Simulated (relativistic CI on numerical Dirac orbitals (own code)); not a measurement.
# Md81+: computed level list

Calculated at this level of theory: Dirac-Coulomb-Breit CI, orbitals from a KLI potential per configuration, a model potential for QED, unscaled Slater integrals (own radial code, finite nucleus).

Configuration list (outside the closed core [Ne]): 3s2 3p6 3d2, 3s2 3p5 3d3, 3s 3p6 3d3, 3s2 3p6 3d 4s, 3s2 3p6 3d 4p, 3s2 3p6 3d 4d, 3s2 3p5 3d2 4s, 3s2 3p6 3d 4f, 3s2 3p5 3d2 4p, 3s2 3p6 4s2, 3s2 3p5 3d2 4d, 3s2 3p6 4s 4p, 3s 3p6 3d2 4s, 3s2 3p6 3d 5s, 3s2 3p6 3d 5p, 3s 3p6 3d2 4p, 3s2 3p6 4p 4d, 3s2 3p6 3d 5d, 3s2 3p6 3d 5f, 3s2 3p6 3d 5g, 3s 3p6 3d 4s 4p, 3p6 3d4, 3p5 3d5, 3p5 3d4 4s, 3s2 3p6 4s 4d, 3s2 3p5 4s2 4d, 3s2 3p6 4p2, 3s2 3p5 4s 4p2, 3p6 3d3 4s, 3p5 3d3 4s2, 3s 3p6 3d 4s2, 3s 3p6 4s2 4p, 3s 3p6 4s2 4d. Double excitations out of closed p, d and f shells are left out; levels of such configurations are missing from the list, as are those of other unlisted configurations, and high levels can miss mixing partners. These lack a partner that the ground configuration has and come out too high: 3s2 3p5 3d2 4p, 3s2 3p5 3d2 4d.

The lowest level is 3s2 3p6 3d2 3F_2, with 69 % of that term; Hund's rules for 3s2 3p6 3d2 give 3F with J = 2, in agreement.

| No. | Configuration | Term | J | E (10³ cm⁻¹) | % | Next component (%) | Lifetime (s) | jj configuration (%) |
| --- | --- | --- | --- | --- | --- | --- | --- | --- |
| 1 | 3s2 3p6 3d2 | 3F | 2 | 0.0 | 69 | 26 1D |  | 3d3/2^2 (100) |
| 2 | 3s2 3p6 3d2 | 3P | 0 | 309.3 | 64 | 36 1S | 2.01e-02 | 3d3/2^2 (100) |
| 3 | 3s2 3p6 3d2 | 3F | 3 | 2552.8 | 100 |  | 3.47e-09 | 3d3/2 3d5/2 (100) |
| 4 | 3s2 3p6 3d2 | 3P | 2 | 2679.7 | 50 | 26 1D | 7.59e-09 | 3d3/2 3d5/2 (100) |
| 5 | 3s2 3p6 3d2 | 1G | 4 | 2716.2 | 77 | 23 3F | 7.64e-06 | 3d3/2 3d5/2 (100) |
| 6 | 3s2 3p6 3d2 | 3P | 1 | 2753.1 | 100 |  | 5.50e-09 | 3d3/2 3d5/2 (100) |
| 7 | 3s2 3p5 3d3 | 3D° | 2 | 3357.9 | 28 | 16 5F° | 3.48e-11 | 3p3/2^3 3d3/2^3 (99) |
| 8 | 3s2 3p5 3d3 | 3P° | 1 | 3448.8 | 25 | 23 3D° | 1.95e-11 | 3p3/2^3 3d3/2^3 (99) |
| 9 | 3s2 3p5 3d3 | 3F° | 3 | 3473.4 | 26 | 19 3G° | 7.26e-11 | 3p3/2^3 3d3/2^3 (100) |
| 10 | 3s2 3p5 3d3 | 3P° | 0 | 3476.6 | 52 | 40 5D° | 4.09e-07 | 3p3/2^3 3d3/2^3 (100) |
| 11 | 3s2 3p6 3d2 | 3F | 4 | 5199.4 | 77 | 23 1G | 2.71e-09 | 3d5/2^2 (100) |
| 12 | 3s2 3p6 3d2 | 1D | 2 | 5316.1 | 48 | 46 3P | 2.64e-09 | 3d5/2^2 (100) |
| 13 | 3s2 3p6 3d2 | 1S | 0 | 5613.4 | 64 | 36 3P | 2.24e-09 | 3d5/2^2 (100) |
| 14 | 3s2 3p5 3d3 | 5F° | 3 | 5789.4 | 38 | 23 3D° | 4.46e-11 | 3p3/2^3 3d3/2^2 3d5/2 (100) |
| 15 | 3s2 3p5 3d3 | 5G° | 4 | 5853.5 | 33 | 23 3F° | 9.16e-11 | 3p3/2^3 3d3/2^2 3d5/2 (100) |
| 16 | 3s2 3p5 3d3 | 3P° | 2 | 5878.5 | 22 | 22 5S° | 5.28e-11 | 3p3/2^3 3d3/2^2 3d5/2 (100) |
| 17 | 3s2 3p5 3d3 | 3H° | 6 | 5925.6 | 41 | 27 3I° | 2.97e-02 | 3p3/2^3 3d3/2^2 3d5/2 (100) |
| 18 | 3s2 3p5 3d3 | 5D° | 2 | 5930.5 | 39 | 24 3F° | 1.45e-11 | 3p3/2^3 3d3/2^2 3d5/2 (99) |
| 19 | 3s2 3p5 3d3 | 5D° | 1 | 5940.0 | 39 | 34 3D° | 1.94e-11 | 3p3/2^3 3d3/2^2 3d5/2 (100) |
| 20 | 3s2 3p5 3d3 | 3G° | 5 | 5940.6 | 34 | 33 3H° | 4.09e-11 | 3p3/2^3 3d3/2^2 3d5/2 (99) |
| 21 | 3s2 3p5 3d3 | 3G° | 3 | 5964.7 | 42 | 18 3F° | 4.25e-11 | 3p3/2^3 3d3/2^2 3d5/2 (100) |
| 22 | 3s2 3p5 3d3 | 3F° | 4 | 5967.1 | 26 | 25 3H° | 3.79e-11 | 3p3/2^3 3d3/2^2 3d5/2 (100) |
| 23 | 3s2 3p5 3d3 | 5D° | 0 | 5969.0 | 42 | 39 3P° | 3.87e-11 | 3p3/2^3 3d3/2^2 3d5/2 (99) |
| 24 | 3s2 3p5 3d3 | 3G° | 4 | 6040.9 | 37 | 24 3F° | 1.09e-10 | 3p3/2^3 3d3/2^2 3d5/2 (100) |
| 25 | 3s2 3p5 3d3 | 3D° | 2 | 6072.0 | 34 | 24 5D° | 3.67e-11 | 3p3/2^3 3d3/2^2 3d5/2 (100) |
| 26 | 3s2 3p5 3d3 | 3S° | 1 | 6086.9 | 32 | 25 3P° | 1.31e-11 | 3p3/2^3 3d3/2^2 3d5/2 (100) |
| 27 | 3s2 3p5 3d3 | 3G° | 3 | 6095.9 | 27 | 25 3F° | 2.20e-11 | 3p3/2^3 3d3/2^2 3d5/2 (99) |
| 28 | 3s2 3p5 3d3 | 1H° | 5 | 6128.3 | 33 | 31 3G° | 9.64e-11 | 3p3/2^3 3d3/2^2 3d5/2 (100) |
| 29 | 3s2 3p5 3d3 | 3F° | 4 | 6309.0 | 47 | 18 5D° | 8.87e-11 | 3p3/2^3 3d3/2^2 3d5/2 (99) |
| 30 | 3s2 3p5 3d3 | 3P° | 2 | 6361.3 | 27 | 23 3D° | 1.42e-12 | 3p3/2^3 3d3/2^2 3d5/2 (99) |

Energies count from the lowest computed level; ° marks odd parity; lifetimes are radiative, by E1, M1, E2, M2, E3 decay to levels of this space only. Filled j subshells are mostly left out of the jj labels.

The mean weight of the leading LS term, summed over parents, in these 30 levels is 46 %, and that of the leading jj configuration (from the same eigenvectors) 100 %, so jj coupling describes them better and the LS labels are nominal.

At this charge energies of transitions that change n are usually good to better than 1 %, and those within a shell (Δn = 0) to a few per cent.

LS names give the leading component of a level, which can be under half, so a name can repeat, a term be missing and a line seem to break the LS rules.

Run time: the calculation behind this took 5.4 s of wall time on one thread of Intel Xeon Platinum 8259CL (Skylake/Cascade Lake). The host was shared with other jobs.
